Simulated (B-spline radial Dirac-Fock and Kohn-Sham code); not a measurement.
# Magnetic form factor of the 5f shell of Np

System: neutral neptunium, 1s2 2s2 2p6 3s2 3p6 3d10 4s2 4p6 4d10 4f14 5s2 5p6 5d10 5f4 6s2 6p6 6d2 7s1 (an excited configuration).

Method: Dirac-Fock orbitals of the configuration average with a finite nucleus. Computed with a B-spline atomic structure program. ⟨j_K⟩ is the integral of the 5f radial density with the spherical Bessel function j_K(4πsr), s = sin θ/λ.

```csv
s (Å⁻¹),⟨j0⟩,⟨j2⟩,⟨j4⟩,⟨j6⟩
0,1.0000,0.0000,0.0000,0.0000
0.06,0.9398,0.0236,0.0003,0.0000
0.08,0.8964,0.0401,0.0009,0.0000
0.1,0.8443,0.0593,0.0021,0.0001
0.12,0.7859,0.0798,0.0040,0.0002
0.15,0.6911,0.1111,0.0085,0.0006
0.19,0.5610,0.1491,0.0172,0.0018
0.24,0.4082,0.1846,0.0319,0.0046
0.3,0.2549,0.2060,0.0520,0.0103
0.38,0.1112,0.2029,0.0769,0.0211
0.47,0.0215,0.1717,0.0961,0.0348
0.59,-0.0203,0.1149,0.1036,0.0510
0.74,-0.0157,0.0535,0.0908,0.0624
0.93,0.0074,0.0101,0.0602,0.0617
1.17,0.0211,-0.0041,0.0258,0.0465
1.46,0.0173,0.0012,0.0043,0.0248
```

Radial moments of the shell: ⟨r²⟩ = 2.367, ⟨r⁴⟩ = 12.97, ⟨r⁶⟩ = 159.0 in powers of bohr.
